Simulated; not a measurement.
Values are calculated unless marked as measured or tabulated.
Hs2+, 106 electrons, occupied as [Rn] 5f14 6d4 7s1 6f1 (not the ground configuration).

Code: a radial shooting solver on a logarithmic mesh with Libxc functionals. Model: Dirac Kohn-Sham, PBE, spin-unpolarised, spherical densities, finite nucleus; open shells fill j = l - 1/2 first; Fermi nuclear charge, rms radius 5.97 fm (estimated from 0.836 A^(1/3) + 0.57 fm).

Energy parts (Ry):
| part | energy |
|---|---|
| total | -85719.2954 |
| kinetic | 117687.0263 |
| electron-nucleus | -232881.0826 |
| Hartree | 30778.5639 |
| exchange-correlation | -1303.8031 |

Orbitals (lengths in bohr, moments of r in powers of bohr; r(max) is where P^2 peaks; r(90%) holds 90 % of the orbital's charge):
\begin{tabular}{lrrrrrrr}
orbital & occ. & eigenvalue (Ry) & r(90%) & r(max) & <r^4> & <r^2> & small-component weight \\ \hline
1s1/2 & 2 & -12751.84 & 0.0199 & 0.005810 & 7.873e-08 & 0.0001601 & 1.88e-01 \\
2s1/2 & 2 & -2546.495 & 0.0695 & 0.03715 & 9.692e-06 & 0.002289 & 4.59e-02 \\
2p1/2 & 2 & -2476.760 & 0.0589 & 0.02481 & 5.157e-06 & 0.001497 & 4.64e-02 \\
2p3/2 & 4 & -1827.625 & 0.0759 & 0.03611 & 0.00001385 & 0.002647 & 3.59e-02 \\
3s1/2 & 2 & -676.0250 & 0.169 & 0.1064 & 0.0003470 & 0.01503 & 1.61e-02 \\
3p1/2 & 2 & -642.3092 & 0.161 & 0.09709 & 0.0002824 & 0.01319 & 1.61e-02 \\
3p3/2 & 4 & -486.6981 & 0.193 & 0.1191 & 0.0005761 & 0.01917 & 1.30e-02 \\
3d3/2 & 4 & -433.7919 & 0.171 & 0.09031 & 0.0003495 & 0.01409 & 1.29e-02 \\
3d5/2 & 6 & -405.9889 & 0.179 & 0.09579 & 0.0004208 & 0.01562 & 1.22e-02 \\
4s1/2 & 2 & -189.8666 & 0.351 & 0.2356 & 0.006579 & 0.06781 & 6.19e-03 \\
4p1/2 & 2 & -173.5900 & 0.349 & 0.2300 & 0.006393 & 0.06607 & 6.11e-03 \\
4p3/2 & 4 & -129.9270 & 0.407 & 0.2706 & 0.01185 & 0.09053 & 4.91e-03 \\
4d3/2 & 4 & -104.4915 & 0.405 & 0.2566 & 0.01140 & 0.08657 & 4.69e-03 \\
4d5/2 & 6 & -97.16992 & 0.420 & 0.2673 & 0.01329 & 0.09368 & 4.43e-03 \\
4f5/2 & 6 & -63.71270 & 0.405 & 0.2199 & 0.01128 & 0.08149 & 4.08e-03 \\
4f7/2 & 8 & -61.59308 & 0.412 & 0.2244 & 0.01212 & 0.08465 & 3.97e-03 \\
5s1/2 & 2 & -48.35920 & 0.688 & 0.4722 & 0.09905 & 0.2669 & 2.28e-03 \\
5p1/2 & 2 & -41.25720 & 0.707 & 0.4779 & 0.1099 & 0.2790 & 2.17e-03 \\
5p3/2 & 4 & -29.16208 & 0.826 & 0.5557 & 0.2049 & 0.3808 & 1.69e-03 \\
5d3/2 & 4 & -18.79969 & 0.899 & 0.5785 & 0.2852 & 0.4395 & 1.46e-03 \\
5d5/2 & 6 & -17.05379 & 0.938 & 0.6013 & 0.3374 & 0.4776 & 1.36e-03 \\
5f5/2 & 6 & -5.10835 & 1.21 & 0.6643 & 0.9522 & 0.7364 & 9.13e-04 \\
5f7/2 & 8 & -4.77781 & 1.24 & 0.6780 & 1.064 & 0.7756 & 8.74e-04 \\
6s1/2 & 2 & -9.43612 & 1.45 & 0.9560 & 1.954 & 1.176 & 6.25e-04 \\
6p1/2 & 2 & -7.04291 & 1.58 & 1.013 & 2.748 & 1.378 & 5.34e-04 \\
6p3/2 & 4 & -4.77684 & 1.93 & 1.213 & 6.038 & 2.033 & 3.63e-04 \\
6d3/2 & 4 & -2.12165 & 2.63 & 1.496 & 20.71 & 3.597 & 2.02e-04 \\
6d5/2 & 0 & -1.94291 & 2.79 & 1.580 & 26.04 & 4.030 & 1.79e-04 \\
6f5/2 & 1 & -0.47733 & 7.52 & 4.260 & 1298 & 28.29 & 1.95e-05 \\
6f7/2 & 0 & -0.47436 & 7.58 & 4.325 & 1343 & 28.86 & 1.91e-05 \\
7s1/2 & 1 & -2.00002 & 3.45 & 2.193 & 61.75 & 6.559 & 1.15e-04 \\
\end{tabular}

The highest occupied level is 6f5/2 at -6.494 eV. The configuration is held as typed, so some empty levels lie below it. Summed over all electrons, <r^2> = 83.34 bohr^2, which gives a Langevin (diamagnetic) susceptibility term of -66 x 10^-6 cm^3/mol. The electron density at the nucleus is 2.46e+07 e/bohr^3.

Timing: the run behind this took 0.24 s of wall time on one thread (processor not recorded).
